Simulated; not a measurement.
Consider the substitution at a C–O bond: `CO[SiH2]CO` + H–F → `CO[SiH2]CF` + H₂O.

Computed with an electronic-structure code on PBE0-D4/def2-TZVP structures; ΔE is electronic, products minus reactants. CCSD(T)/CBS is the MP2 limit (def2-TZVPP, def2-QZVPP) plus CCSD(T) − MP2 in def2-TZVPP, frozen cores. This one scheme is used for every species. DFT in def2-TZVPP. B3LYP here is the variant with VWN-RPA as its local correlation; programs differ in this. One conformer a species, not always the lowest.

`CO[SiH2]CO`:

```xyz
13

C    -1.003    1.599    0.483
O    -1.250    0.245    0.179
Si   -0.346   -0.601   -0.913
C     1.314   -0.992   -0.117
O     1.143   -1.591    1.162
H    -1.787    1.947    1.159
H    -1.021    2.222   -0.419
H    -0.035    1.736    0.979
H    -0.148    0.199   -2.158
H    -1.112   -1.838   -1.187
H     1.869   -1.705   -0.734
H     1.942   -0.090   -0.053
H     0.432   -1.131    1.619
```

H–F:

Z-matrix (Å, degrees):
```
F
H 1 0.920
```

`CO[SiH2]CF`:

Z-matrix (Å, degrees):
```
C
O 1 1.412
H 1 1.094 2 111.2
H 1 1.091 2 108.1 3 -119.5
H 1 1.096 2 111.5 3 121.2
Si 2 1.637 1 123.7 3 -72.0
C 6 1.890 2 112.1 1 70.3
H 6 1.484 2 106.9 1 -171.5
H 6 1.490 2 110.4 1 -50.2
F 7 1.396 6 110.3 2 -64.8
H 7 1.097 6 111.2 2 175.3
H 7 1.096 6 111.6 2 55.1
```

H₂O:

Z-matrix (Å, degrees):
```
O
H 1 0.960
H 1 0.960 2 105.1
```

| level | ΔE (kJ/mol) |
| --- | --- |
| PBE-D4 | -1.8 |
| r2SCAN-D4 | -4.8 |
| ωB97X-V | -5.9 |
| r2SCAN | -5.5 |
| B3LYP | -10.3 |
| HF/def2-TZVPP | -14.8 |
| MP2/def2-TZVPP | 3.5 |
| HF/def2-QZVPP | -15.1 |

Task: What does CCSD(T)/CBS give? (An estimate is asked.)

Result: Computed: -0.7 kJ/mol. The listed levels differ from it by -1.1, -4.1, -5.2, -4.8, -9.6, -14.1, 4.2, -14.4 kJ/mol.

Largest T1 diagnostic among the species: 0.011.

The D4 term adds +3.9 kJ/mol with B3LYP and +2.1 kJ/mol with PBE0; it sums over pairs of atoms, weighted by their polarisabilities, and B3LYP, whose exchange is more repulsive, gets the larger term. In def2-TZVPP, CCSD(T) changes the Hartree–Fock value by +14.4 kJ/mol (the triples alone add +1.8 kJ/mol) and MP2 changes it by +18.3 kJ/mol.

CCSD(T)/CBS has its own doubt, a few kJ/mol and more with outer-core shells, so smaller differences from it don't rank the levels.

Wall times of runs on species here (2 to 13 atoms): CCSD(T)/def2-QZVPP single point (2 runs), 0.75 to 1.4 s each on 2 threads; PBE0-D4/def2-TZVP vibrational analysis (3 runs), 0.8 s to 2.6 min each on 2 to 4 threads; PBE0-D4/def2-TZVPP single point (4 runs), 0.15 to 2.7 s each on 2 to 4 threads; wB97X-V/def2-TZVPP single point (4 runs), 0.4 to 7 s each on 2 to 4 threads; PBE0-D4/def2-TZVP relaxation (4 runs), 0.76 to 37 s each on 2 to 4 threads; CCSD(T)/def2-TZVPP single point (4 runs), 0.25 s to 3.2 min each on 2 to 4 threads. The processor was Arm Neoverse V2 (where recorded). Some hosts were shared, so the times are rough. The program was a development build.
